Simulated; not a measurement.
Series GaCl2X: binding per atom (eV) at several levels, gas phase, relaxed structures. Core potentials for I in the def2 sets, no spin–orbit coupling. Binding counts from free atoms in the multiplicity of their measured ground term, without zero-point energy. A dash marks a value that wasn't run or was left out as unsound. The structures are stationary points that may keep the symmetry of their start. Correlated methods freeze inner cores and use unrestricted references for open shells.

```tsv
species	state	geometry	PBE-D4/def2-SVP	r2SCAN-D4/def2-TZVP	PBE0-D4/def2-SVP	PBE0-D4/def2-TZVP	MP2/def2-TZVP	CCSD(T)/def2-TZVPP
GaCl2H (GaHCl2)	singlet	PBE-D4/def2-TZVP	2.67	2.70	2.65	2.64	2.68	2.62
GaCl2I (GaICl2)	singlet	PBE0-D4/def2-SVP	2.66	2.66	2.63	2.62	2.72	2.56
GaCl2F	singlet	r2SCAN-D4/def2-SVP	3.20	3.17	3.11	3.10	3.27	3.07
GaCl2Br (GaBrCl2)	singlet	B3LYP-D4/def2-SVP	2.80	2.80	2.76	2.75	2.85	2.69
GaCl2(CN) (GaCNCl2)	singlet	PBE-D4/def2-SVP	4.09	3.91	3.93	3.91	4.02	3.79
GaCl2(OH) (GaCl2OH)	singlet	PBE0-D4/def2-SVP	3.30	3.28	3.21	3.21	3.32	3.19
GaCl2(CCH) (C2HCl2Ga)	singlet	r2SCAN-D4/def2-SVP	4.07	3.95	3.97	3.94	4.01	3.84
GaCl2(NH2) (GaNCl2H2)	singlet	PBE0-D4/def2-SVP	3.21	3.17	3.15	3.15	3.15	3.09
GaCl2(SiH3) (GaSiH3Cl2)	singlet	PBE-D4/def2-SVP	2.86	2.89	2.84	2.84	2.81	2.81
GaCl2Me (CH3Cl2Ga)	singlet	r2SCAN-D4/def2-SVP	3.46	3.44	3.43	3.41	3.39	3.35
GaCl2(tBu) (C4H9Cl2Ga)	singlet	PBE0-D4/def2-SVP	3.97	3.89	3.94	3.90	3.82	–
```

Time and hardware: 123 timed runs behind this (inputs of 4 to 16 atoms) needed 0.4 s to 2.2 min of wall time each (median 6.5 s), on 4 threads of various Arm Neoverse and Intel Xeon processors. The hosts were shared with other jobs. The program was a development build.
